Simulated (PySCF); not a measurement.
**How methods differ on the ionisation energy of Np(52+)**

Np(52+) [Kr] 4d5 [4d3/2^4 4d5/2^1, M_J = 5/2] → Np(53+) [Kr] 4d4 [4d3/2^4, M_J = 0], as a difference of total energies. Computed with PySCF 2.14 in an uncontracted even-tempered set (16 s from 8 bohr⁻², ratio 2.8; 14 p from 10 bohr⁻², ratio 2.8; 9 d from 10 bohr⁻², ratio 2.8; 3 f from 41 bohr⁻², ratio 3), with the two-component X2C-1e Hamiltonian. Correlated levels: [Ar] 3d10 frozen; the 90 highest virtual spinors dropped. "Screened" scales the spin-orbit matrix elements by Boettger's factors to mimic the two-electron term; Breit and QED terms are absent.

```csv
method,ionisation energy (eV)
GHF (spin-free),3079.8
GMP2 (spin-free),3079.6
GHF (screened spin-orbit),3040.2
GMP2 (screened spin-orbit),3040.0
```

Breit and QED terms and the two-electron picture change are absent.

The spin-free rows relax to the high-spin LS determinant and lack the spin-orbit shift.

The labels give the starting determinants; with spin-orbit coupling the two ends relaxed to ⟨J²⟩ = 8.75, ⟨L²⟩ = 7.13, ⟨S²⟩ = 2.79 and ⟨J²⟩ = 0.00, ⟨L²⟩ = 2.64, ⟨S²⟩ = 2.64.

For comparison: 3041 ± 4 eV (theoretical estimate listed by NIST; NIST Atomic Spectra Database, ionization energies).
